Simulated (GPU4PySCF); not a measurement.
C22H12Se2, SMILES c1ccc2cc3c(cc2c1)[se]c1c2cc4ccccc4cc2[se]c31.

Geometry: B3LYP-D3(BJ)/def2-SVP.

Two levels are set side by side: TDA-PBE/def2-SVPD (GPU4PySCF) and TDA-PBE0/def2-SVPD (GPU4PySCF). Vertical, same geometry. The lowest singlet is HOMO→LUMO 86 % with PBE and HOMO→LUMO 90 % with the other functional; states are paired by order. Differences are taken from unrounded values.

```tsv
quantity	TDA-PBE0	TDA-PBE	TDA-PBE minus TDA-PBE0
lowest singlet excitation (eV)	3.09	2.48	-0.61
lowest triplet excitation (TDA) (eV)	2.12	1.91	-0.21
first bright state (f over 0.05) (eV)	3.09	2.48	-0.61
its oscillator strength	0.18	0.08	-0.11
```

Functionals without exact exchange tend to place singlet excitations lower, as here. Differences between two approximate levels are no errors against the true value.
